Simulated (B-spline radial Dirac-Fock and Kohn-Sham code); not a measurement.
## Relative photoemission cross sections at Ag Lα (2984.4 eV): 5d3/2, 5d5/2, La to Ra

These are calculated numbers from a radial finite-basis atomic code; the model is the independent-particle Dirac-Slater model, thresholds from Dirac-Fock. Cross sections are relative to C 1s, computed as 1.747 kb at this energy; β is from the dipole term. Free atoms in their tabulated ground configurations, whose changes along a row show as steps; without correlation, outer binding energies come out low.

| Z | element | σ 5d3/2 | σ 5d5/2 | β 5d5/2 | binding 5d5/2 (eV) |
| --- | --- | --- | --- | --- | --- |
| 57 | La | 0.0253 | 0.0351 | 1.22 | 5.56 |
| 58 | Ce | 0.0271 | 0.0374 | 1.24 | 5.56 |
| 64 | Gd | 0.0357 | 0.0483 | 1.29 | 5.15 |
| 71 | Lu | 0.0421 | 0.0552 | 1.34 | 4.29 |
| 72 | Hf | 0.108 | 0.143 | 1.35 | 5.32 |
| 73 | Ta | 0.199 | 0.264 | 1.35 | 6.31 |
| 74 | W | 0.316 | 0.420 | 1.36 | 7.29 |
| 75 | Re | 0.460 | 0.613 | 1.36 | 8.26 |
| 76 | Os | 0.634 | 0.845 | 1.36 | 9.24 |
| 80 | Hg | 1.66 | 2.21 | 1.38 | 13.35 |
| 81 | Tl | 1.92 | 2.58 | 1.39 | 19.19 |
| 82 | Pb | 2.18 | 2.95 | 1.39 | 25.15 |
| 86 | Rn | 3.34 | 4.57 | 1.40 | 51.03 |
| 88 | Ra | 3.98 | 5.48 | 1.41 | 74.67 |
